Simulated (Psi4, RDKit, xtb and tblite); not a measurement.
Internal rotation in SMILES CCc1ccc(C=O)cc1 (C9H10O). Scanned: dihedral C1–C2–C3–C4; all other coordinates were relaxed at GFN2-xTB. Points at φ and −φ are mirror images.

Geometry of the scan point at -80° (Å):
```
20

C      2.8900     0.3590     0.4830
C      2.1008    -0.4008    -0.5860
C      0.6271    -0.2088    -0.3819
C     -0.0517    -0.9539     0.5792
C     -1.3965    -0.7537     0.8043
C     -2.0983     0.2049     0.0703
C     -3.5274     0.4139     0.3111
O     -4.1974    -0.1830     1.1162
C     -1.4209     0.9548    -0.8905
C     -0.0739     0.7482    -1.1092
H      2.6717     1.4232     0.4293
H      3.9580     0.2157     0.3378
H      2.6234     0.0052     1.4761
H      2.3908    -0.0398    -1.5742
H      2.3459    -1.4632    -0.5232
H      0.4850    -1.6998     1.1478
H     -1.9323    -1.3285     1.5451
H     -3.9762     1.2001    -0.3307
H     -1.9573     1.6987    -1.4626
H      0.4454     1.3329    -1.8552
```

GFN2-xTB (xtb and tblite); MMFF94 // GFN2-xTB (RDKit); PBE/def2-SVP // GFN2-xTB (Psi4); PBE-D3(BJ)/def2-SVP // GFN2-xTB (Psi4).

Least-squares fit of E(φ) = a0 + Σ (a_n cos nφ + b_n sin nφ), n = 1 to 4, to the 18 scan points, in kJ/mol above the lowest point of each profile (levels whose profile four harmonics don't fit are not listed):

```
method                 a0     a1    b1    a2    b2     a3    b3     a4    b4  rms of fit
-------------------  ----  -----  ----  ----  ----  -----  ----  -----  ----  ----------
GFN2-xTB             2.99  -0.02  0.00  2.62  0.00   0.02  0.00  -0.73  0.00        0.13
MMFF94               2.77   0.08  0.00  2.70  0.00  -0.10  0.00  -0.38  0.00        0.10
PBE/def2-SVP         1.62   0.05  0.00  1.04  0.00   0.13  0.00  -0.89  0.00        0.14
PBE-D3(BJ)/def2-SVP  1.73   0.04  0.00  1.11  0.00   0.15  0.00  -0.93  0.00        0.14
```
